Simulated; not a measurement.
Reactions of C2H6BClS, SMILES `CCB(S)Cl`.

Calculated with an electronic-structure code (gas phase, PBE0-D4/def2-TZVP geometries, no zero-point term in ΔE). CCSD(T)/CBS adds triple-zeta CCSD(T) − MP2 to the extrapolated MP2 energy (def2 sets, frozen cores). This one scheme is used for every species. DFT in def2-TZVPP. For Br, Ga outer-core shells are correlated without core-valence functions, which leaves a few kJ/mol of doubt a bond. Scalar relativity is left out up to krypton. One conformer a species, not always the lowest.

| reaction | HF/CBS(def2) (kJ/mol) | PBE-D4 (kJ/mol) | CCSD(T)/CBS(def2) (kJ/mol) |
| --- | --- | --- | --- |
| `CCB(S)Cl` + H–F → `CCB(F)Cl` + H₂S | -99 | -60 | -62 |
| `CCB(S)Cl` + NH₃ → `NB(S)Cl` + `CC` | -120 | -101 | -101 |
| `CCB(S)Cl` + HCl → `SB(Cl)Cl` + `CC` | -77 | -76 | -70 |
| `CCB(S)Cl` + H₂ → `CCBS` + HCl | 42 | 70 | 66 |
| `CCB(S)Cl` + HBr → `CCB(Cl)Br` + H₂S | -7 | 2 | -4 |
| `CCB(S)Cl` + H₂O → `CCB(O)S` + HCl | -48 | -31 | -32 |
| `CCB(S)Cl` + NH₃ → `CCB(N)S` + HCl | -29 | -20 | -23 |
| `CCB(S)Cl` + `O[SiH3]` → `[SiH3]OB(S)Cl` + `CC` | -137 | -113 | -117 |
| `CCB(S)Cl` + `C#CC` → `CC#CB(S)Cl` + `CC` | -53 | -58 | -47 |
| `CCB(S)Cl` + `[OH][Ga]([F])[Cl]` → `CC[O][Ga]([F])[Cl]` + `SBCl` | 72 | 83 | 87 |

Largest T1 diagnostic: 0.014, for `[OH][Ga]([F])[Cl]`.

Wall times of runs on species here: PBE0-D4/def2-TZVP vibrational analysis (22 runs), 0.15 s to 4.3 min each. They ran on 2 to 4 threads of various AMD EPYC and Arm Neoverse processors (where recorded), plus one NVIDIA H100 GPU for one of the runs. Some shared hosts and GPUs; development build.
